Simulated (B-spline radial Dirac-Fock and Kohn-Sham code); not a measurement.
# Scattering functions of Cf⁵¹⁺

System: Cf⁵¹⁺ in the configuration [Kr] 4d10 4f1.

Model: configuration-average Dirac-Fock orbitals. Program: a radial B-spline solver. f₀ is the Fourier transform of the spherical electron density, S the Waller-Hartree incoherent function, and s = sin θ/λ.

```tsv
s (Å⁻¹)	f₀	S
0	47.000	0.000
0.05	46.960	0.032
0.1	46.840	0.129
0.15	46.640	0.288
0.2	46.364	0.508
0.25	46.012	0.787
0.3	45.587	1.120
0.35	45.093	1.504
0.4	44.533	1.935
0.45	43.912	2.408
0.5	43.234	2.917
0.6	41.727	4.026
0.7	40.054	5.223
0.8	38.259	6.472
0.9	36.386	7.741
1	34.478	9.007
1.1	32.573	10.253
1.2	30.707	11.467
1.4	27.203	13.784
1.6	24.127	15.951
1.8	21.548	17.986
2	19.459	19.897
2.5	15.913	24.113
3	13.678	27.459
3.5	11.831	30.041
4	10.103	32.090
5	7.297	35.242
6	5.671	37.611
```

f₀ starts at the number of electrons, 47, and has fallen to half at s ≈ 1.65 Å⁻¹. The sum of ⟨r²⟩ over the electrons is 2.181 bohr².

Values without a named source are computed, but for edge energies of neutral atoms, which are taken from tables.
